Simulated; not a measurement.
Problem. Successive ionisation energies (eV) of one element, from differences of total energies of ions in their ground configurations, starting at charge 0: 5.510, 10.093, 27.732, 42.867, 59.259, 79.002, 92.248, 105.85, 119.78, 138.99, 159.84, 181.46, 185.55, 201.15, 238.11, 254.65, 397.47, 425.53, 454.02, 482.93, 512.26, 541.98. Method: non-relativistic Kohn-Sham, LDA (Slater exchange, Perdew-Wang correlation), spin-unpolarised, spherical densities, point nucleus; relativity is left out, which matters for an element this heavy; computed with a radial shooting solver on a logarithmic mesh with Libxc functionals. Which element is it?

Solution. Plutonium (Z = 94). The first species listed is Pu in [Rn] 5f6 7s2, the last Pu21+ in [Xe] 4f14 5d5.

Time and hardware: 23 timed runs behind this took 0.11 to 3.4 s of wall time each (median 0.14 s), on one thread (processor not recorded).
